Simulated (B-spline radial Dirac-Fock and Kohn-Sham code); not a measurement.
Fr⁺ in Watson spheres of different radius

Method: Dirac-Fock energy differences between relaxed states, corrected for Breit and QED terms. Computed with a radial finite-basis atomic code. The ion, [Xe] 4f14 5d10 6s2 6p6, sits in a hollow sphere of charge Q = -1, a simple model of the Madelung potential. Inside the sphere an electron's potential energy is raised by the constant 14.40·|Q|/R eV, so binding energies fall by about that much as long as the orbitals stay inside.

| radius (Å) | 14.40 |Q|/R (eV) | 1s (eV) | 2s (eV) | 2p1/2 (eV) | 2p3/2 (eV) | 3s (eV) | 3p1/2 (eV) | 3p3/2 (eV) | 3d3/2 (eV) | 3d5/2 (eV) | 4s (eV) | 4p1/2 (eV) | 4p3/2 (eV) | 4d3/2 (eV) | 4d5/2 (eV) | 4f5/2 (eV) | 4f7/2 (eV) | 5s (eV) | 5p1/2 (eV) | 5p3/2 (eV) | 5d3/2 (eV) | 5d5/2 (eV) | 6s (eV) | 6p1/2 (eV) | 6p3/2 (eV) |
| --- | --- | --- | --- | --- | --- | --- | --- | --- | --- | --- | --- | --- | --- | --- | --- | --- | --- | --- | --- | --- | --- | --- | --- | --- | --- |
| 1.6 | 9.00 | 101128.2 | 18644.3 | 17904.5 | 15029.3 | 4658.5 | 4326.2 | 3667.5 | 3135.8 | 3000.7 | 1160.6 | 1013.3 | 845.3 | 607.2 | 576.0 | 262.6 | 255.2 | 240.8 | 184.7 | 149.1 | 65.07 | 60.06 | 32.21 | 16.35 | 11.43 |
| 1.8 | 8.00 | 101128.9 | 18644.9 | 17905.2 | 15029.9 | 4659.2 | 4326.9 | 3668.2 | 3136.5 | 3001.3 | 1161.3 | 1013.9 | 845.9 | 607.9 | 576.7 | 263.3 | 255.9 | 241.5 | 185.4 | 149.8 | 65.75 | 60.74 | 32.97 | 17.08 | 12.11 |

From the smallest to the largest radius 1s moves by +0.6 eV, while the constant potential alone would give +1.0 eV; the difference comes from charge outside the sphere and its screening.
